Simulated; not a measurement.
A set of 12 reactions (redistribution), with CCSD(T)/CBS values in kJ/mol:

| reaction | ΔE |
| --- | --- |
| `CC[O][Ga]([CH3])[F]` + `[SiH3][GeH3]` → `[CH3][Ga]([F])[SiH3]` + `CC[O][GeH3]` | 44.7 |
| `[BH2][AlH][O]C` + `BNC(=C)C` → `B[NH][AlH][O]C` + `BC(=C)C` | -163.6 |
| `O[SiH2]S[SiH3]` + `N=C(F)[SiH3]` → `O[SiH2]S[SiH2]F` + `N=C[SiH3]` | -168.1 |
| `C[CH2][SbH][SiH3]` + `OBCl` → `C[CH2][SbH][OH]` + `[SiH3]BCl` | 192.2 |
| `[OH][Ge]([OH])([SiH3])[GeH3]` + `[CH3][GeH]([Cl])[Cl]` → `[Cl][GeH]([Cl])[GeH3]` + `[CH3][Ge]([OH])([OH])[SiH3]` | -5.1 |
| `[OH][Al-]1([OH])[O]C(C(F)(F)F)=CC(C(F)(F)F)=[O+]1` + `CB(C)O` → `[CH3][Al]([OH])[OH]` + `C[B-]1(O)OC(C(F)(F)F)=CC(C(F)(F)F)=[O+]1` | 144.8 |
| `[CH3][AlH][GeH2][CH3]` + `NCS[SiH3]` → `[CH3][AlH][S][SiH3]` + `[CH3][GeH2][CH2]N` | -136.7 |
| `[OH][In]([OH])[Br]` + `C[O][Sc]([Cl])[Cl]` → `C[O][In]([OH])[Br]` + `[OH][Sc]([Cl])[Cl]` | 17.2 |
| `NC[O][SbH2]` + `[SiH3]O[SiH3]` → `[SiH3][O][SbH2]` + `NCO[SiH3]` | 12.3 |
| `[BH2][AlH][O]C` + `FC([SiH3])[SiH2]S` → `C[O][AlH][SiH2]S` + `BC(F)[SiH3]` | -66.2 |
| `O[SiH](O)O` + `[SiH3][GaH][Cl]` → `O[SiH](O)[SiH3]` + `[OH][GaH][Cl]` | 85.4 |
| `O[SiH2][AsH2]` + `OCN[SiH2]S` → `OCN[AsH2]` + `O[SiH2][SiH2]S` | 128.6 |

Gas-phase electronic energies from the program, PBE0-D4/def2-TZVP geometries. CBS: MP2 limit from def2 TZ/QZ plus the TZ coupled-cluster correction, frozen cores. This one scheme is used for every species. DFT in def2-TZVPP. B3LYP here is the variant with VWN-RPA as its local correlation; programs differ in this. def2 core potentials past Kr. For As, Br, Ga, Ge, In, Sb, Sc outer-core shells are correlated without core-valence functions, which leaves a few kJ/mol of doubt a bond. Scalar relativity is left out up to krypton. One conformer a species, not always the lowest.

Give the mean, mean absolute and largest difference (level minus CCSD(T)/CBS, kJ/mol) for: PBE0-D4, B3LYP-D4, ωB97X-V, B2PLYP, PBE, r2SCAN, PBE0, B3LYP, MP2/def2-TZVPP, CCSD/def2-TZVPP, CCSD(T)/def2-TZVPP, HF/def2-QZVPP, SCS-MP2/def2-QZVPP, CCSD/CBS(def2). (An estimate is asked.)

The program gave:
```tsv
level	mean	mean absolute	largest
PBE0-D4	1.9	6.6	19.6
B3LYP-D4	2.0	4.4	12.5
ωB97X-V	0.4	4.2	15.7
B2PLYP	0.6	2.8	6.7
PBE	0.3	10.5	27.6
r2SCAN	1.1	4.3	18.0
PBE0	1.7	6.9	19.3
B3LYP	1.6	5.6	12.0
MP2/def2-TZVPP	-0.8	4.2	12.7
CCSD/def2-TZVPP	0.7	2.0	4.3
CCSD(T)/def2-TZVPP	-0.1	2.2	5.0
HF/def2-QZVPP	3.9	8.2	35.6
SCS-MP2/def2-QZVPP	-0.9	2.4	-5.2
CCSD/CBS(def2)	0.8	1.9	6.6
```

The largest T1 diagnostic in the set is 0.015, for `C[B-]1(O)OC(C(F)(F)F)=CC(C(F)(F)F)=[O+]1` (customary mark 0.02).

CCSD(T)/CBS is a level of theory with its own doubt, and the functionals carry their triple-zeta basis error, so these figures describe this set and don't rank the functionals.

Wall times of runs on species here (5 to 21 atoms): PBE0-D4/def2-TZVPP single point (47 runs), 0.8 to 6 s each on 2 to 11 threads, plus one NVIDIA H100 GPU for 5 of the runs; wB97X-V/def2-TZVPP single point (47 runs), 2.4 to 15 s each on 2 to 11 threads, plus one NVIDIA H100 GPU for 5 of the runs; PBE0-D4/def2-TZVP relaxation (47 runs), 3.3 s to 2.6 min each on 2 to 11 threads, plus one NVIDIA H100 GPU for 8 of the runs; PBE0-D4/def2-TZVP vibrational analysis (30 runs), 22 s to 3.9 min each on 2 to 4 threads, plus one NVIDIA H100 GPU for one of the runs. They ran on various AMD EPYC, Arm Neoverse and Intel Xeon processors (where recorded). Some hosts and some GPUs were shared, and the program was a development build.
